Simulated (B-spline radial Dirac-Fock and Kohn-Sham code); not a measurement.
## Dipole and non-dipole photoemission parameters of Cm³⁺ 6p3/2

System: curium as Cm³⁺, configuration 1s2 2s2 2p6 3s2 3p6 3d10 4s2 4p6 4d10 4f14 5s2 5p6 5d10 5f7 6s2 6p6; threshold 51.63 eV (orbital energy of the model). The computed values come from a B-spline atomic structure program: Dirac-Hartree-Slater photoionisation with a Latter tail; cross sections with all multipoles, angular parameters from the dipole term and its interference with E2.

For linearly polarised light dσ/dΩ = σ/(4π) [1 + β P₂(cos θ) + (δ + γ cos²θ) sin θ cos φ], with θ from the polarisation vector and φ the angle between the beam and the projection of the electron momentum on the plane normal to the polarisation.

```
hν (eV)  σ (kb)       β       γ       δ
   82.6     470   0.961   0.318  -0.027
   95.4     334   0.599   0.310  -0.027
    100     301   0.479   0.300  -0.027
    121     202   0.033   0.210  -0.018
    170     114  -0.331   0.010   0.012
    200    89.9  -0.317  -0.048   0.026
    254       ?       ?       ?       ?
    278    57.9  -0.110  -0.061   0.043
    314    49.9   0.003  -0.040   0.046
    494    28.8   0.459   0.121   0.043
    531    26.3   0.529   0.151   0.041
    593    22.7   0.632   0.196   0.036
    767    16.1   0.848   0.284   0.026
   1120    9.32   1.118   0.345   0.009
   1170    8.73   1.145   0.345   0.007
 1486.9    6.03   1.281   0.320  -0.001
   2270    3.03   1.473   0.192  -0.008
   2410    2.74   1.496   0.169  -0.008
 2984.4    1.89   1.569   0.083  -0.007
   3530    1.40   1.619   0.022  -0.004
   3790    1.23   1.637   0.000  -0.002
   5380   0.630   1.713  -0.052   0.007
 5414.7   0.622   1.714  -0.051   0.007
   6000   0.508   1.731  -0.041   0.010
   6810   0.393   1.748  -0.010   0.014
   7880   0.290   1.764   0.056   0.019
 9251.7   0.206   1.777   0.168   0.024
  10300   0.163   1.783   0.265   0.028
  12000   0.116   1.786   0.435   0.032
```

**Question.** Give the values at 254 eV.

**Answer.** σ = 64.9 kb, β = -0.183, γ = -0.069, δ = 0.040.
